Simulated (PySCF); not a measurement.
Task: What does the PBE0-D3(BJ)/def2-SVP structure of Au(C2H4)Cl (`[Cl][Au]1<-[CH2]=[CH2]->1`) look like in three dimensions? (Singlet state.)

Result: 
```
atom  x, y, z in Å
Au1    0.001    0.003   -1.321
C2    -0.625    0.299    0.723
C3     0.624   -0.302    0.722
H4    -0.729    1.379    0.868
H5    -1.534   -0.295    0.865
H6     0.728   -1.383    0.864
H7     1.533    0.291    0.867
Cl8    0.002    0.008   -3.588
```

Orientation and origin are arbitrary. Atoms count from 1 in this order. Au1 (gold bonded to 2 C and Cl) has angles 161.3°, 161.3° and 37.5°. The 4 heavy atoms lie in one plane (0.000 Å rms).

Bonds between heavy atoms (Å): Au1–C2 2.158, Au1–C3 2.158, Au1–Cl8 2.267, C2–C3 1.386.

Method: PBE0-D3(BJ)/def2-SVP geometry optimisation, gas phase, def2 core potentials past Kr in PySCF 2.14.0.

Point group: C2v (every atom within 0.08 Å of its image). Not checked by PBE0-D3(BJ)/def2-SVP frequencies. Torsions: C3–Au1–C2–C3 0°, C2–Au1–C3–C2 0°, Au1–C2–C3–Au1 0°.

Run time: the PBE0-D3(BJ)/def2-SVP geometry optimisation behind this (8 atoms in its input) needed 23 s of wall time on one thread (processor not recorded).
